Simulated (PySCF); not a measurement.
How do the members of this family differ from one of them?

PySCF, CAM-B3LYP/def2-SVPD, density fitting, gas phase; each molecule at its own PBE0-D3(BJ)/def2-SVP geometry, one conformer. Singlet excitations by full TDDFT with frozen cores, triplets by Tamm–Dancoff TDDFT and ionisation energies by ΔSCF, from the lowest of the holes tried. 

Torsions of the conformers computed, which needn't be the lowest (atom-mapped SMILES):
- `[CH3:1][NH:2][CH:3]1[CH2:4][CH2:5]1`: C1–N2–C3–C4 -87°
- `[F:1][C:2]([F:3])([F:4])[S:5][CH:6]1[CH2:7][CH2:8]1`: F1–C2–S5–C6 66°, C2–S5–C6–C7 -73°
- `[cH:1]1[cH:2][c:3]([CH:4]2[CH2:5][CH2:6]2)[cH:7][cH:8][n:9]1`: C2–C3–C4–C5 -36°
- `[N:1]#[C:2][CH2:3][CH:4]1[CH2:5][CH2:6]1`: C2–C3–C4–C5 154°
- `[OH:1][B:2]([OH:3])[CH:4]1[CH2:5][CH2:6]1`: O1–B2–C4–C5 34°, H–O1–B2–O3 0°, H–O3–B2–O1 180°
- `[F:1][B:2]([F:3])[CH:4]1[CH2:5][CH2:6]1`: F1–B2–C4–C5 -148°
- `[CH2:1]=[C:2]([CH3:3])[CH:4]1[CH2:5][CH2:6]1`: C1–C2–C4–C5 20°
- `[GeH3:1][O:2][CH:3]1[CH2:4][CH2:5]1`: Ge1–O2–C3–C4 -149°
- `[NH2:1][C:2](=[O:3])[CH:4]1[CH2:5][CH2:6]1`: N1–C2–C4–C5 147°, H–N1–C2–O3 1°, H–N1–C2–O3 179°
- `[CH2:1]1[CH2:2][CH:3]1[CH:4]1[CH2:5][CH2:6]1`: C2–C3–C4–C5 109°
- `[F:1][C:2]([F:3])([F:4])[CH:5]1[CH2:6][CH2:7]1`: F1–C2–C5–C6 -35°
- `[cH:1]1[cH:2][s:3][c:4]([CH:5]2[CH2:6][CH2:7]2)[cH:8]1`: S3–C4–C5–C6 -37°
- `[F:1][C:2]([F:3])=[C:4]([F:5])[CH:6]1[CH2:7][CH2:8]1`: C2–C4–C6–C7 148°

Reference: `CNC1CC1`, with HOMO energy -7.89 eV, LUMO energy 1.56 eV, lowest singlet excitation 6.23 eV, lowest triplet excitation 5.99 eV, mean polarisability 56.9 au, dipole moment 0.95 D and vertical ionisation energy 8.78 eV.

Changes against it:

```tsv
molecule	Δ HOMO energy (eV)	Δ LUMO energy (eV)	Δ lowest singlet excitation (eV)	Δ lowest triplet excitation (eV)	Δ mean polarisability (au)	Δ dipole moment (D)	Δ vertical ionisation energy (eV)
OB(O)C1CC1	-1.81	-0.92	+1.50	+1.61	-1.6	+0.42	+1.84
FB(F)C1CC1	-2.46	-0.47	+1.80	+1.24	-9.9	+1.18	+2.58
C=C(C)C1CC1	-0.36	-0.18	+0.63	-1.73	+14.1	-0.38	+0.24
[GeH3][O]C1CC1	-0.86	-0.63	+0.38	+0.29	+12.0	+0.30	+0.72
NC(=O)C1CC1	-1.06	-0.35	-0.36	-0.54	+0.8	+2.85	+1.03
C1CC1C1CC1	-0.73	+0.10	+1.13	+1.24	+11.0	-0.95	+0.59
FC(F)(F)C1CC1	-2.81	-0.21	+2.54	+2.57	-8.6	+1.67	+2.88
c1csc(C2CC2)c1	+0.36	-0.87	-0.87	-2.45	+39.3	-0.18	-0.62
FC(F)=C(F)C1CC1	-0.36	-0.41	+0.05	-1.66	+4.5	+1.26	+0.38
```

Rows whose labels were lost:

```csv
row,Δ HOMO energy (eV),Δ LUMO energy (eV),Δ lowest singlet excitation (eV),Δ lowest triplet excitation (eV),Δ mean polarisability (au),Δ dipole moment (D),Δ vertical ionisation energy (eV)
P,-2.29,-0.44,+1.42,+0.32,+3.5,+3.27,+2.25
Q,-0.80,-1.21,-1.07,-1.80,+39.1,+2.18,+0.53
R,-0.98,-0.60,-0.48,-0.77,+11.7,+1.72,+0.99
```

Which row belongs to which of `FC(F)(F)SC1CC1`, `c1cc(C2CC2)ccn1` and `N#CCC1CC1`?

P = `N#CCC1CC1`, Q = `c1cc(C2CC2)ccn1` and R = `FC(F)(F)SC1CC1`. P and Q are told apart most clearly by the mean polarisability (+3.5 against +39.1 au); P and R are told apart most clearly by the lowest singlet excitation (+1.42 against -0.48 eV); Q and R are told apart most clearly by the mean polarisability (+39.1 against +11.7 au).

Which row has the smallest HOMO–LUMO gap and which the largest, and does the HOMO or the LUMO shift more there?

Smallest, counted from the reference: `c1csc(C2CC2)c1`, -1.23 eV (HOMO +0.36, LUMO -0.87), the larger shift being that of the LUMO. Largest: `FC(F)(F)C1CC1`, +2.60 eV (HOMO -2.81, LUMO -0.21), the larger shift being that of the HOMO.

Fit a straight line for the change of the mean polarisability against that of the vertical ionisation energy over the labelled rows, and test it on P, Q and R.

Over the 9 labelled rows the slope is -11.6 au/eV, the intercept +19.3 au, r = -0.89 and the standard error 7.1 au. P: predicted -6.9, computed +3.5 au; Q: predicted +13.1, computed +39.1 au; R: predicted +7.8, computed +11.7 au. The mean miss is 13 au, against 13 au for guessing the labelled rows' mean: the line is of no use for them.

Time and hardware: 13 timed runs behind this (TDDFT CAM-B3LYP/def2-SVPD; inputs of 11 to 18 atoms) needed 48 s to 5.5 min of wall time each (median 92 s), on one thread of various AMD EPYC, Arm Neoverse and Intel Xeon processors (where recorded). Some hosts were shared with other jobs, which can slow a run.
